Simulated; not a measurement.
A set of 12 reactions (substitution), with CCSD(T)/CBS values in kJ/mol:

| reaction | ΔE |
| --- | --- |
| `[CH3][Al]([OH])[CH2]F` + `O[SiH2]F` → `FCO[SiH2]F` + `[CH3][AlH][OH]` | 33.2 |
| `CBCC(O)=S` + NH₃ → `NC(O)=S` + `CBC` | -48.4 |
| `[CH3][AlH][O][SiH3]` + `CBCO` → `CBCOC` + `[AlH2][O][SiH3]` | 82.3 |
| `C=CC1(C=C)CC1` + CH₃SH → `C=CSC` + `C=CC1CC1` | 4.7 |
| `O[SiH](F)CS` + `[SiH3]S` → `[SiH3]SCS` + `O[SiH2]F` | 54.5 |
| `O/C=C/BF` + CH₃OH → `CO/C=C/O` + `BF` | 130.2 |
| `C[SiH2]C(F)Br` + H–F → `C[SiH2]C(F)F` + HBr | 22.1 |
| `C=NC[SeH]` + `O[SiH3]` → `C=NCO[SiH3]` + H₂Se | 22.7 |
| `CCCCNC` + `CCCO` → `CCCOCC` + `CCNC` | 29.9 |
| `BCN=C=C` + `OCO` → `BCOCO` + `C=C=N` | 21.3 |
| `C[SiH](C)C#N` + `FC([SiH3])S` → `CSC(F)[SiH3]` + `C[SiH2]C#N` | 51.8 |
| `N[CH2][Ga]([NH2])[OH]` + `O=CO` → `NCOC=O` + `[NH2][GaH][OH]` | 22.2 |

Isolated molecules relaxed with PBE0-D4/def2-TZVP; ΔE leaves out vibrations. CCSD(T)/CBS adds triple-zeta CCSD(T) − MP2 to the extrapolated MP2 energy (def2 sets, frozen cores). This one scheme is used for every species. Double bonds are as drawn, so ΔE can hold a change between cis and trans. DFT in def2-TZVPP. B3LYP here is the variant with VWN-RPA as its local correlation; programs differ in this. For Br, Ga, Se outer-core shells are correlated without core-valence functions, which leaves a few kJ/mol of doubt a bond. Scalar relativity is left out up to krypton. One conformer a species, not always the lowest.

Problem. Give the mean, mean absolute and largest difference (level minus CCSD(T)/CBS, kJ/mol) for: PBE-D4, PBE0-D4, B3LYP-D4, ωB97M-V, PBE, r2SCAN, PBE0, HF/def2-TZVPP, CCSD/def2-TZVPP, CCSD(T)/def2-TZVPP, HF/def2-QZVPP, MP2/def2-QZVPP, SCS-MP2/def2-QZVPP, HF/CBS(def2). (Estimate.)

Solution. The calculation gave: 
```csv
level,mean,mean absolute,largest
PBE-D4,-3.6,3.9,-12.9
PBE0-D4,-3.3,4.2,-13.3
B3LYP-D4,-5.9,5.9,-12.8
ωB97M-V,-4.1,5.0,-13.9
PBE,-4.7,5.5,-17.9
r2SCAN,-5.1,7.3,-15.4
PBE0,-4.4,5.9,-16.9
HF/def2-TZVPP,-13.7,14.6,-33.7
CCSD/def2-TZVPP,-3.0,4.2,-11.0
CCSD(T)/def2-TZVPP,-2.1,2.9,-6.8
HF/def2-QZVPP,-13.7,14.6,-33.9
MP2/def2-QZVPP,2.8,3.6,9.0
SCS-MP2/def2-QZVPP,-1.2,2.4,-4.1
HF/CBS(def2),-13.7,14.6,-33.9
```

The largest T1 diagnostic in the set is 0.016, for `O=CO` (customary mark 0.02).

CCSD(T)/CBS is a level of theory with its own doubt, and the functionals carry their triple-zeta basis error, so these figures describe this set and don't rank the functionals.

Wall times of runs on species here (2 to 19 atoms): PBE-D4/def2-TZVPP single point (47 runs), 0.2 to 4.4 s each on 2 to 4 threads, plus one NVIDIA H100 GPU for 3 of the runs; B97M-V/def2-TZVPP single point (34 runs), 0.45 to 16 s each on 2 to 4 threads, plus one NVIDIA H100 GPU for one of the runs; MP2/def2-QZVPP single point (37 runs), 4.1 to 36 s each on 2 to 4 threads, plus one NVIDIA H100 GPU for 4 of the runs; PBE0-D4/def2-TZVP vibrational analysis (33 runs), 1.2 s to 3.6 min each on 2 to 4 threads. They ran on various AMD EPYC, Arm Neoverse and Intel Xeon processors (where recorded). Some hosts and some GPUs were shared with other jobs. The program was a development build.
